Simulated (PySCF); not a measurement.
# Computed properties of B(H)2(NHiPr) (C3H10BN), SMILES BNC(C)C

B(H)2(NHiPr) (C₃H₁₀BN), SMILES BNC(C)C. Coordinates come from a r2SCAN-D4/def2-SVP optimisation. The structure was generated by enumeration, and PubChem lists no compound with its InChIKey, so it may never have been made. The values are those of a single conformer. All values are computed for the isolated molecule unless a solvent is named; none is compared with measurement here.

**Structure.** The optimised structure has Cs symmetry. All 39 harmonic modes at r2SCAN-D4/def2-SVP (PySCF) are real, so it is a minimum. With heavy atoms numbered as in [BH2:1][NH:4][CH:5]([CH3:6])[CH3:7], the shortest bond between them is B1–N4 at 1.390 Å and the longest C5–C6 at 1.528 Å.

**Vibrations.** The strongest infrared lines (harmonic, unscaled, degenerate partners summed) lie at 2634 cm⁻¹ (165 km/mol, H 88 %, B 12 %), 2543 cm⁻¹ (126 km/mol, H 95 %), 1522 cm⁻¹ (110 km/mol, H 39 %, N 38 %, B 17 %). The softest mode is at 81 cm⁻¹ and the zero-point energy is 83.1 kcal/mol.

**Electronic structure.** r2SCAN/def2-TZVP (PySCF) places the frontier levels at -6.77 and -0.33 eV, a gap of 6.44 eV, and gives a dipole moment of 2.18 D and a mean polarisability of 63.0 bohr³. PBE/def2-TZVP (PySCF) at the same geometry gives -6.56 and -0.70 eV, so its gap is 0.58 eV narrower. An orbital gap is neither the optical nor the fundamental gap.

**Excitations.** TDA-M06-2X/def2-SVPD (PySCF) has S1 at 7.16 eV (173 nm, f = 0.000, dark); the most intense of the 10 singlets computed lies at 7.75 eV (f = 0.37). T1 (TDA) is at 5.64 eV, 1.52 eV under S1. TDA-PBE/def2-SVPD (PySCF) puts S1 at 6.50 eV. No vertical singlet excitation falls in the visible range (under 3.1 eV).

**NMR.** GIAO shifts at PBE0/pcSseg-1 (PySCF) (non-relativistic, atoms alike by connectivity averaged): ¹³C from 30.0 to 57.4 ppm against TMS; ¹H from 1.5 to 5.0 ppm against TMS; ¹¹B at 24.2 ppm against BF3.
